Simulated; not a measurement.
All-electron atom: K X in [Ne].

Calculated with a radial shooting solver on a logarithmic mesh with Libxc functionals: scalar-relativistic Kohn-Sham, r2SCAN, spin-polarised, spherical densities, finite nucleus; meta-GGA in the generalised Kohn-Sham scheme; Fermi nuclear charge, rms radius 3.4349 fm.

Energy parts (eV):
| part | energy |
|---|---|
| total | -15617.010 |
| kinetic | 15721.128 |
| electron-nucleus | -35004.241 |
| Hartree | 4442.576 |
| exchange-correlation | -776.473 |

Orbitals (lengths in bohr, moments of r in powers of bohr; r(90%) holds 90 % of the orbital's charge):
orbital,occ.,eigenvalue (eV),<r^4>,r(90%),<1/r>
1s,2,-3745.193,0.0002013,0.145,18.72
2s,2,-552.0230,0.05157,0.592,3.860
2p,6,-477.7060,0.04285,0.564,3.757

The highest occupied level is 2p at -477.71 eV. The density falls to 0.001 e/bohr^3 at r = 1.24 bohr. The electron density at the nucleus is 5173 e/bohr^3 (large components only). Summed over all electrons, <r^2> = 1.232 bohr^2, which gives a Langevin (diamagnetic) susceptibility term of -0.976 x 10^-6 cm^3/mol.

The calculation behind this took 0.06 s of wall time on one thread (processor not recorded).
